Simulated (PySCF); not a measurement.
## [Y(NC)2]+ at several levels of theory

Computed with PySCF 2.14.0 (density fitting, no spin-orbit coupling) at the geometry relaxed with PBE0:

```xyz
5
[Y(NC)2]+ (singlet)
Y     0.0000    0.0000   -0.6817
N     1.7346    0.0000    0.4663
C     2.7123    0.0000    1.1582
N    -1.7346    0.0000    0.4663
C    -2.7123    0.0000    1.1582
```

```tsv
level	basis	state	HOMO (eV)	gap (eV)	charge on Y1 (e)	dipole about the centre of mass (D)	largest force component (eV/Å)
PBE0	Y def2-SVP with ECP28, N def2-SVP, C def2-SVP	singlet	-12.90	4.48	1.50	8.26	0.01
TPSSh	the same	singlet	-12.13	3.45	1.49	8.17	0.45
B3LYP	the same	singlet	-12.65	3.85	1.44	8.16	0.26
```

Charges are Mulliken's, which hang on the basis. The relaxation used the grid (50, 194), these runs (75, 302) or, all-electron (x2c bases, spin-free X2C Hamiltonian), (99, 590).

Q: What does PBE0 with Y def2-TZVP with ECP28, N def2-TZVP, C def2-TZVP give here?

A: state singlet, HOMO (eV) -13.00, gap (eV) 4.60, charge on Y1 (e) 1.84, dipole about the centre of mass (D) 8.22, largest force component (eV/Å) 0.66. Time: 6.7 s on 2 threads of Arm Neoverse V2, on a shared host, from free ions and atoms.
